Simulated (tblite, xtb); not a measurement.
CH3Se2, charge -1, singlet, at a GFN2-xTB geometry (a state made from the parent by changing its charge). Base run: GFN1-xTB (xtb).

xtb was given this input:
```
$ xtb mol.xyz --gfn 1 --chrg -1 --json

# file mol.xyz
6

C     -2.10139081    -0.41470336     0.07274637
Se    -0.57385722     0.81486359    -0.08153348
Se     1.15377008    -0.68584014     0.05986510
H     -2.03402673    -0.93766532     1.02503713
H     -3.01751918     0.17020105     0.02080586
H     -2.05714656    -1.13111290    -0.74559625
```

Programs used: tblite, xtb; a row that names a program was run with it.

Variants of this job, named by their change:

| change | ΔE vs base (kJ/mol) | HOMO-LUMO gap (eV) | G_solv (kcal/mol) | SCF cycles |
|---|---|---|---|---|
| base | 0.00 | 2.75 | - | 10 |
| alpb = cs2 | ___ | ___ | ___ | 9 |
| etemp = 10000 | ___ | ___ | - | 11 |
| program = tblite; method = gfn1; option = (--etemp, 2000) | -0.05 | - | - | - |
| acc = 0.0001 | 0.00 | 2.75 | - | 13 |
| alpb = ch2cl2 | -195.2 | 2.80 | -46.69 | 9 |
| gbsa = chcl3 | ___ | ___ | ___ | 9 |
| program = tblite; method = gfn1; option = --grad | -0.03 | - | - | - |
| alpb = acetone | -179.0 | 2.75 | -42.81 | 10 |
| program = tblite; method = gfn1; option = (--efield, 0,0,0.1) | -0.02 | - | - | - |
| file = coord | 0.00 | 2.75 | - | 10 |

Question: Complete the blanks.

Answer: 
- alpb = cs2, ΔE vs base (kJ/mol): -150.9
- alpb = cs2, HOMO-LUMO gap (eV): 2.87
- alpb = cs2, G_solv (kcal/mol): -36.19
- etemp = 10000, ΔE vs base (kJ/mol): -96.7
- etemp = 10000, HOMO-LUMO gap (eV): 3.11
- gbsa = chcl3, ΔE vs base (kJ/mol): -208.7
- gbsa = chcl3, HOMO-LUMO gap (eV): 2.84
- gbsa = chcl3, G_solv (kcal/mol): -50.01

ALPB and GBSA are two models with their own fitted parameters for each solvent, which aren't always the measured dielectric constant.
